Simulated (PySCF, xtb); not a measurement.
Ga(Cp) (C5H5Ga), SMILES [Ga+].c1c[cH-]cc1 (of its parts, which are bonded in the computed structure), neutral, multiplicity 1.

GFN2-xTB (xtb) at its own geometry gives an orbital gap of 5.05 eV and a dipole moment of 2.90 D.

Geometry: TPSSh-D3(BJ)/def2-SVP. The isomer is the one that the SMILES or the coordinates give; other isomers of the formula were not compared.

Q: What does PBE/def2-TZVP in PySCF give? (An estimate is asked for; the answer gives what the named calculation found.)

A: gap 5.18 eV (levels -5.96 and -0.79 eV), dipole 0.08 D.
